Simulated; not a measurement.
All-electron atom: U39+ in [Kr] 4d10 4f7 (the NIST ground configuration).

Method: scalar-relativistic Kohn-Sham, PBEsol, spin-polarised, spherical densities, finite nucleus; open shells are filled with parallel spins first (spin-orbit coupling, left out, can overturn this in heavy ions); Fermi nuclear charge, rms radius 5.8571 fm; computed with a radial shooting solver on a logarithmic mesh with Libxc functionals.

Energy parts (eV):
part                       energy
total                  -737263.52
kinetic                 869454.91
electron-nucleus      -1785288.52
Hartree                 189592.39
exchange-correlation    -11022.30

Orbitals (lengths in bohr, moments of r in powers of bohr):
| orbital | occ. | eigenvalue (eV) | <1/r> | <r> |
|---|---|---|---|---|
| 1s down | 1 | -117390.6 | 122.5 | 0.01366 |
| 1s up | 1 | -117390.5 | 122.5 | 0.01366 |
| 2s up | 1 | -23170.02 | 28.89 | 0.05734 |
| 2s down | 1 | -23169.51 | 28.89 | 0.05733 |
| 2p up | 3 | -19520.81 | 24.15 | 0.05339 |
| 2p down | 3 | -19520.36 | 24.15 | 0.05339 |
| 3s up | 1 | -6952.480 | 10.68 | 0.1475 |
| 3s down | 1 | -6941.787 | 10.70 | 0.1474 |
| 3p up | 3 | -5936.584 | 9.355 | 0.1515 |
| 3p down | 3 | -5925.300 | 9.368 | 0.1513 |
| 3d up | 5 | -5056.826 | 8.678 | 0.1377 |
| 3d down | 5 | -5048.038 | 8.691 | 0.1375 |
| 4s up | 1 | -2770.642 | 4.850 | 0.3096 |
| 4s down | 1 | -2755.648 | 4.838 | 0.3101 |
| 4p up | 3 | -2421.470 | 4.324 | 0.3288 |
| 4p down | 3 | -2407.556 | 4.311 | 0.3294 |
| 4d up | 5 | -2079.653 | 3.976 | 0.3332 |
| 4d down | 5 | -2065.811 | 3.962 | 0.3340 |
| 4f up | 7 | -1738.576 | 3.699 | 0.3138 |
| 4f down | 0 | -1722.354 | 3.689 | 0.3149 |

The highest occupied level is 4f up at -1738.6 eV. The spin density at the nucleus is -133.3 e/bohr^3 (1s 0.3, 2s -33.3, 3s -266.2, 4s 165.9). The density falls to 0.001 e/bohr^3 at r = 1.00 bohr. The electron density at the nucleus is 6.746e+06 e/bohr^3 (large components only). For comparison, the ionisation energy in NIST's Atomic Spectra Database is 1750 eV (theoretical). In exact Kohn-Sham theory the highest level is minus the ionisation energy; the functional's error, spin-orbit coupling or QED terms that a run lacks, the filling of open shells and the uncertainty of a tabulated value can all part the two.

Time and hardware: the run behind this took 0.21 s on one thread (processor not recorded).
